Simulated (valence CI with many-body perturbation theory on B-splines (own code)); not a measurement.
# Which ion has this spectrum?

A relativistic CI+MBPT calculation for an atom or ion with 49 electrons gives these levels (cm⁻¹):

```csv
J,Parity,E,g
9/2,odd,0,0.82
3/2,odd,86388,0.82
5/2,odd,143641,0.82
11/2,odd,396952,0.97
9/2,odd,438982,0.98
13/2,odd,472482,0.98
5/2,odd,474555,1.00
7/2,odd,477766,0.98
3/2,odd,478074,1.22
15/2,odd,510011,1.00
7/2,odd,520542,1.06
5/2,odd,541236,1.07
1/2,odd,541894,0.20
3/2,odd,542597,1.03
```

The energies are calculated, and their last digits are not significant.

Which is it?
A. Ts68+
B. Fl65+
C. Nh64+
D. Mc66+

D. Mc66+, ground level (4f5/2^3) J=9/2.

The calculation behind this needed 78 s of wall time on one thread of Intel Xeon at 2.3 GHz. The host was shared with other jobs, which can slow a run.
